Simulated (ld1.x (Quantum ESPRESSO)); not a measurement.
cobalt: ultrasoft pseudisation with PW91, scalar-relativistic reference atom.

Input for ld1.x (Quantum ESPRESSO) 7.5:

```
&input
   title='Co', zed=27., rel=1, dft='PW91', iswitch=3,
   config='[Ar] 3d7 4s1.5 4p0',
   nld=3, rlderiv=1.85, eminld=-10.0, emaxld=5.0, deld=0.04
 /
 &inputp
   pseudotype=3, tm=.true., lloc=-1, rcloc=1.25,
   nlcc=.true., rcore=0.60,
   which_augfun='PSQ', rmatch_augfun_nc=.true.,
   file_pseudopw='Co.UPF', file_wfcaegen='ae.wfc', file_wfcncgen='nc.wfc', file_beta='beta', file_chi='chi', file_wfcusgen='us.wfc'
 /
6
3S  1  0   2.00   0.00  1.05  1.15  0.0
4S  2  0   1.50   0.00  1.05  1.15  0.0
3P  2  1   6.00   0.00  1.25  1.70  0.0
4P  3  1   0.00   0.00  1.25  1.70  0.0
3D  3  2   7.00   0.00  1.00  1.15  0.0
3D  3  2   0.00   0.70  1.00  1.15  0.0
 &test
   configts(1)='3s2 3p6 3d7 4s1.5 4p0'
 /
```

Command:

```bash
ld1.x < Co.in > Co.out
```

Output (shortened: banner, matrices, multipoles, cross overlaps and the repeated all-electron block are left out):

```
Program LD1 v.7.5
     --------------------------- All-electron run ----------------------------

     Co
     scalar relativistic calculation

     atomic number is 27.00
     dft =PW91   lsd =0 sic =0 latt =0  beta=0.20 tr2=1.0E-14
     Exchange-correlation= PW91
                           (   1   4   2   2   0   0   0)
     mesh =1193 r(mesh) =  99.89935 a.u. xmin = -7.00 dx = 0.01250
     1 Ry =  13.60569312 eV, c = 137.03599908

     n l     nl                  e(Ry)          e(Ha)          e(eV)
     1 0     1S 1( 2.00)      -558.5203      -279.2601     -7599.0558
     2 0     2S 1( 2.00)       -66.3962       -33.1981      -903.3658
     2 1     2P 1( 6.00)       -56.9239       -28.4620      -774.4891
     3 0     3S 1( 2.00)        -7.8369        -3.9184      -106.6262
     3 1     3P 1( 6.00)        -5.1386        -2.5693       -69.9147
     3 2     3D 1( 7.00)        -0.9173        -0.4586       -12.4799
     4 0     4S 1( 1.50)        -0.6656        -0.3328        -9.0560
     4 1     4P 1( 0.00)        -0.3133        -0.1566        -4.2623

     final scf error:  5.7E-15 reached in  43 iterations

     Etot =   -2786.752843 Ry,   -1393.376422 Ha,  -37915.703992 eV

     Ekin =    2822.689442 Ry,    1411.344721 Ha,   38404.646326 eV
     Encl =   -6667.162341 Ry,   -3333.581171 Ha,  -90711.364815 eV
     Eh   =    1176.901230 Ry,     588.450615 Ha,   16012.556975 eV
     Exc  =    -119.181174 Ry,     -59.590587 Ha,   -1621.542477 eV

     normalization and overlap integrals

     s(1S/1S) =  1.000000  <r> =   0.0562  <r2> =    0.0042  r(max) =   0.0366
     s(2S/2S) =  1.000000  <r> =   0.2555  <r2> =    0.0771  r(max) =   0.2131
     s(2P/2P) =  1.000000  <r> =   0.2249  <r2> =    0.0621  r(max) =   0.1723
     s(3S/3S) =  1.000000  <r> =   0.7738  <r2> =    0.6918  r(max) =   0.6648
     s(3P/3P) =  1.000000  <r> =   0.8162  <r2> =    0.7867  r(max) =   0.6816
     s(3D/3D) =  1.000000  <r> =   1.0592  <r2> =    1.5052  r(max) =   0.6648
     s(4S/4S) =  1.000000  <r> =   2.7386  <r2> =    8.6775  r(max) =   2.2629
     s(4P/4P) =  1.000000  <r> =   3.7356  <r2> =   16.3795  r(max) =   2.9422

     ------------------------ End of All-electron run ------------------------

     --------------------- Generating US pseudopotential ---------------------

      Generating local potential from pseudized AE potential:
      Matching radius rcloc =   1.2500

      Local pseudo, rcloc= 1.258 Estimated cut-off energy=    15.52 Ry

      Computing core charge for nlcc:

       r > 0.60 : true rho core
       r < 0.60 : rho core = a sin(br)/r    a=   3.17  b=   4.69

      Integrated core pseudo-charge :   0.48
      Wfc-us  3S rcutus= 1.138  Estimated cut-off energy=    40.58 Ry
      Wfc-us  4S rcutus= 1.138  Estimated cut-off energy=    79.24 Ry
      Wfc-us  3P rcutus= 1.698  Estimated cut-off energy=    30.29 Ry
      Wfc-us  4P rcutus= 1.698  Estimated cut-off energy=    57.54 Ry
      Wfc-us  3D rcutus= 1.138  Estimated cut-off energy=    88.46 Ry
      Wfc-us  3D rcutus= 1.138  Estimated cut-off energy=    99.48 Ry

     Q pseudized with Bessel functions
     Expected ecutrho=     467.7553 due to l1=  2   l2=  2

     ------------------- End of pseudopotential generation -------------------

     Computing logarithmic derivative in   1.84123
     Computing logarithmic derivative in   1.84123
     Computing the partial wave expansion
     R is outside the sphere for l=    0 j= 0.00
     R is outside the sphere for l=    0 j= 0.00
     R is outside the sphere for l=    1 j= 0.00
     R is outside the sphere for l=    1 j= 0.00
     R is outside the sphere for l=    2 j= 0.00
     R is outside the sphere for l=    2 j= 0.00

     ---------------------- Testing the pseudopotential ----------------------

     Co
     scalar relativistic calculation

     atomic number is 27.00   valence charge is 17.00
     dft =PW91   lsd =0 sic =0 latt =0  beta=0.20 tr2=1.0E-14
     mesh =1193 r(mesh) =  99.89935 xmin = -7.00 dx = 0.01250

     n l     nl             e AE (Ry)        e PS (Ry)    De AE-PS (Ry)
     1 0     3S   1( 2.00)       -7.83688       -7.83684       -0.00003
     2 1     3P   1( 6.00)       -5.13863       -5.13859       -0.00004
     3 2     3D   1( 7.00)       -0.91726       -0.91718       -0.00007
     2 0     4S   1( 1.50)       -0.66561       -0.66561        0.00001
     3 1     4P   1( 0.00)       -0.31327       -0.31403        0.00075

     eps = 8.0E-15  iter = 13

     Etot =   -2786.752843 Ry,   -1393.376422 Ha,  -37915.703992 eV
     Etotps =  -299.019447 Ry,    -149.509724 Ha,   -4068.366839 eV

     Ekin =      78.998007 Ry,      39.499003 Ha,    1074.822638 eV
     Encl =    -632.125489 Ry,    -316.062744 Ha,   -8600.505414 eV
     Ehrt =     252.879553 Ry,     126.439776 Ha,    3440.601591 eV
     Ecxc =     -31.508011 Ry,     -15.754005 Ha,    -428.688328 eV
     (Ecc =      -0.667154 Ry,      -0.333577 Ha,      -9.077099 eV)
     Epseu=      32.736493 Ry,      16.368246 Ha,     445.402673 eV

     ---------------------- End of pseudopotential test ----------------------
```

The ghost test of this file was not conclusive. Its overlap operator is not positive definite in a basis up to 400 Ry (lowest eigenvalue s -0.25, p -1.44), so the file is unfit for use: the generalised eigenproblem breaks down once the basis is large enough, and its test numbers describe a broken file.

Generation and configuration tests took about 1.3 s on one core of a shared server CPU.

Transferability test of the new file with ld1.x, input:

```
&input
   title='Co', zed=27., rel=1, dft='PW91', iswitch=2,
   config='[Ar] 3d7 4s1.5 4p0'
 /
 &test
   file_pseudo='Co.UPF', nconf=8,
   configts(1)='3s2 3p6 3d7 4s1.5 4p0',
   configts(2)='3s2 3p6 3d7 4s2 4p0',
   configts(3)='3s2 3p6 3d7 4s1 4p0',
   configts(4)='3s2 3p6 3d7 4s0 4p0',
   configts(5)='3s2 3p6 3d6 4s2 4p1',
   configts(6)='3s2 3p6 3d7.5 4s1.5 4p0',
   configts(7)='3s2 3p6 3d8 4s0 4p0',
   configts(8)='3s2 3p6 3d8 4s1 4p0'
 /
```

```bash
ld1.x < Co.test.in > Co.test.out
```

Pseudopotential blocks of its output, shortened (energy terms left out):

```
     ---------------------- Testing the pseudopotential ----------------------

     n l     nl             e AE (Ry)        e PS (Ry)    De AE-PS (Ry)
     1 0     3S   1( 2.00)       -7.83688       -7.83684       -0.00003
     2 1     3P   1( 6.00)       -5.13863       -5.13859       -0.00004
     3 2     3D   1( 7.00)       -0.91726       -0.91718       -0.00007
     2 0     4S   1( 1.50)       -0.66561       -0.66561        0.00001
     3 1     4P   1( 0.00)       -0.31327       -0.31403        0.00075

     eps = 1.9E-15  iter = 16

     Etot =   -2786.752843 Ry,   -1393.376422 Ha,  -37915.703992 eV
     Etotps =  -299.019448 Ry,    -149.509724 Ha,   -4068.366851 eV

     ---------------------- End of pseudopotential test ----------------------

          ---------------------- Testing the pseudopotential ----------------------

     n l     nl             e AE (Ry)        e PS (Ry)    De AE-PS (Ry)
     1 0     3S   1( 2.00)       -7.52652       -7.52571       -0.00081
     2 1     3P   1( 6.00)       -4.82776       -4.82707       -0.00068
     3 2     3D   1( 7.00)       -0.60868       -0.60808       -0.00060
     2 0     4S   1( 2.00)       -0.40634       -0.40642        0.00008
     3 1     4P   1( 0.00)       -0.09762       -0.09534       -0.00228

     eps = 4.7E-15  iter = 22

     Etot =   -2787.019949 Ry,   -1393.509975 Ha,  -37919.338160 eV
     Etotps =  -299.286610 Ry,    -149.643305 Ha,   -4072.001770 eV
     dEtot_ae =      -0.267106 Ry
     dEtot_ps =      -0.267162 Ry,   Delta E=       0.000055 Ry

     ---------------------- End of pseudopotential test ----------------------

          ---------------------- Testing the pseudopotential ----------------------

     n l     nl             e AE (Ry)        e PS (Ry)    De AE-PS (Ry)
     1 0     3S   1( 2.00)       -8.17630       -8.17724        0.00094
     2 1     3P   1( 6.00)       -5.47854       -5.47933        0.00079
     3 2     3D   1( 7.00)       -1.25355       -1.25422        0.00067
     2 0     4S   1( 1.00)       -0.94276       -0.94267       -0.00009
     3 1     4P   1( 0.00)       -0.55308       -0.56111        0.00803  !

     eps = 8.0E-15  iter = 24

     Etot =   -2786.351444 Ry,   -1393.175722 Ha,  -37910.242684 eV
     Etotps =  -298.618027 Ry,    -149.309014 Ha,   -4062.905237 eV
     dEtot_ae =       0.401399 Ry
     dEtot_ps =       0.401421 Ry,   Delta E=      -0.000023 Ry

     ---------------------- End of pseudopotential test ----------------------

          ---------------------- Testing the pseudopotential ----------------------

     n l     nl             e AE (Ry)        e PS (Ry)    De AE-PS (Ry)
     1 0     3S   1( 2.00)       -8.93067       -8.93341        0.00275
     2 1     3P   1( 6.00)       -6.23338       -6.23568        0.00230
     3 2     3D   1( 7.00)       -1.99646       -1.99879        0.00233
     2 0     4S   1( 0.00)       -1.54594       -1.54581       -0.00013
     3 1     4P   1( 0.00)       -1.08927       -1.13249        0.04322  !

     eps = 7.7E-15  iter = 23

     Etot =   -2785.113740 Ry,   -1392.556870 Ha,  -37893.402858 eV
     Etotps =  -297.380358 Ry,    -148.690179 Ha,   -4046.065893 eV
     dEtot_ae =       1.639103 Ry
     dEtot_ps =       1.639090 Ry,   Delta E=       0.000013 Ry

     ---------------------- End of pseudopotential test ----------------------
```

The test run then stopped with an error in chargeps: “negative rho”.
